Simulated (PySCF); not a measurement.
Constitutional and geometric isomers with formula C3H6S. Gas-phase values, no solvent. One relaxed conformer stands for each flexible species; it need not be the lowest. Strings in code marks are SMILES.

The numbers are results of PBE0-D3(BJ)/def2-TZVP run with PySCF, not measurements. All candidates: neutral, multiplicity 1. Delta-SCF ions had no search for a lower state. Excitations are Tamm–Dancoff values on a coarser integration grid. The basis has no diffuse functions, so Rydberg states are missing or too high.

```json
{
 "HOMO": "-6.41 eV",
 "T1 excitation (TDA)": "1.94 eV",
 "vertical ionisation energy (Delta-SCF)": "8.65 eV"
}
```

Task: Identify which member has these values.
A. `CCC=S` (C–C–C–S torsion 120°)
B. `C1CSC1`
C. `CC(C)=S`
D. `C/C=C/S` (C–C–S–H torsion 0°)

Result: A, `CCC=S` (C–C–C–S torsion 120°). The others give `C/C=C/S` (C–C–S–H torsion 0°): -6.21 eV, 3.81 eV, 8.30 eV; `CC(C)=S`: -6.26 eV, 2.09 eV, 8.44 eV; `C1CSC1`: -6.26 eV, 4.04 eV, 8.51 eV
